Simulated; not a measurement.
Ru, configuration [Kr] 4d7 5s1. All-electron calculation, Dirac Kohn-Sham, exchange-only B88, spin-unpolarised, spherical densities, point nucleus; open shells fill j = l - 1/2 first. Program: a radial shooting solver on a logarithmic mesh with Libxc functionals.

Radial electron density D(r) = 4 pi r^2 rho(r):

```
   r/bohr * D(r) (the largest magnitude, 69.6, reaches the edge; | marks zero)
 0.001317 |*
 0.001771 | *
 0.002381 |   *
 0.003176 |     *
  0.00427 |        *
  0.00574 |             *
 0.007656 |                    *
  0.01029 |                            *
  0.01384 |                                    *
  0.01846 |                                          *
  0.02482 |                                            *
  0.03337 |                                        *
   0.0445 |                                     *
  0.05983 |                                        *
  0.08044 |                                                 *
   0.1073 |                                                      *
   0.1442 |                                             *
   0.1939 |                                   *
   0.2587 |                                      *
   0.3478 |                                         *
   0.4676 |                          *
   0.6236 |            *
   0.8384 |          *
    1.127 |         *
    1.503 |     *
    2.021 |  *
    2.718 |*
    3.625 *
    4.873 *
    6.552 *
    8.739 *
    11.75 *
```

D(r) has 4 maxima, at r = 0.0237, 0.104, 0.318, 0.953 bohr, and minima at 0.0471, 0.205, 0.750 bohr, inside which lie 2.05, 11.09, 29.12 electrons.

Run time: the calculation behind this needed 0.14 s of wall time on one thread of Arm Neoverse V2. The host was shared with other jobs, which can slow a run.
